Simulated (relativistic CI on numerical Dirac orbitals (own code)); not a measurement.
## Calculated levels, Md²⁺

Computed by Dirac-Coulomb-Breit CI, separate exchange-only KLI orbitals for each configuration, model QED, valence Slater integrals scaled by 0.85 (own radial code, finite nucleus).

Configuration list (outside the closed core [Rn]): 5f13.

The lowest level is 5f13 2F°_7/2, with 100 % of that term; Hund's rules for 5f13 give 2F° with J = 7/2, in agreement.

| No. | Configuration | Term | J | E (cm⁻¹) | % | Next component (%) | Landé g |
| --- | --- | --- | --- | --- | --- | --- | --- |
| 1 | 5f13 | 2F° | 7/2 | 0.0 | 100 |  | 1.142 |
| 2 | 5f13 | 2F° | 5/2 | 15895.0 | 100 |  | 0.856 |

Energies count from the lowest computed level; ° marks odd parity.

The mean weight of the leading LS term, summed over parents, in these 2 levels is 100 %, and that of the leading jj configuration (from the same eigenvectors) 100 %.

One configuration and one scale for all Slater integrals: terms of lower spin can come out thousands of cm⁻¹ low, and their order can be wrong.

Run time: the calculation behind this took 0.12 s of wall time on one thread (processor not recorded).
